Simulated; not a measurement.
Results of a calculation; reference values are marked as such.
At-, 86 electrons, occupied as [Rn]. Code: a radial shooting solver on a logarithmic mesh with Libxc functionals. Model: scalar-relativistic Kohn-Sham, PBEsol, spin-polarised, spherical densities, finite nucleus; Fermi nuclear charge, rms radius 5.5391 fm; Watson sphere of charge +1 and radius 5.14 bohr.

Local quantities along the radius. ELF = 1/(1 + alpha^2) is the electron localisation function; alpha = (tau - tau_W)/tau_unif compares the Pauli kinetic energy density with that of the uniform gas (summed over spins). tau is taken from the large components.

```
   r/bohr * ELF (the largest magnitude, 0.999, reaches the edge; | marks zero)
 0.001485 |                                                      *
 0.002029 |                                                      *
  0.00275 |                                                      *
 0.003757 |                                                      *
 0.005091 |                                                      *
 0.006956 |                                                     *
 0.009427 |                                                   *
  0.01288 |                                        *
  0.01745 |                       *
  0.02384 |                  *
  0.03232 |                              *
  0.04415 |                                        *
  0.05983 |                                 *
  0.08174 |                  *
   0.1108 |                             *
   0.1513 |                                      *
   0.2051 |                  *
   0.2802 |                          *
   0.3798 |                                      *
   0.5147 |                       *
   0.7031 |                      *
   0.9529 |                                    *
    1.302 |                       *
    1.764 |                     *
     2.41 |                                    *
    3.267 |                                     *
    4.463 |                         *
    6.048 |      *
    8.263 *
```

On this mesh the ELF has minima near r = 0.024, 0.082, 0.24, 0.60, 1.5 bohr, which separate the shells, and maxima near 0.044 (0.74), 0.15 (0.70), 0.38 (0.72), 0.95 (0.66), 2.8 (0.72).

Self-consistent cycle (total energy in hartree, residual of the potential): 1: -22870.85202, 5e+00; 2: -22871.22287, 3e+00; 3: -22870.95555, 7e-01; 4: -22870.84445, 5e-02; 5: -22870.85320, 7e-03; 6: -22870.85553, 4e-04; 7: -22870.85555, 3e-04; 8: -22870.85555, 2e-04; 9: -22870.85555, 3e-05; 10: -22870.85555, 1e-05; 11: -22870.85555, 1e-07; 12: -22870.85555, 4e-08; 13: -22870.85555, 2e-08; 14: -22870.85555, 8e-10.

Timing: the run behind this needed 0.44 s on one thread of Arm Neoverse V2. The host was shared with other jobs.
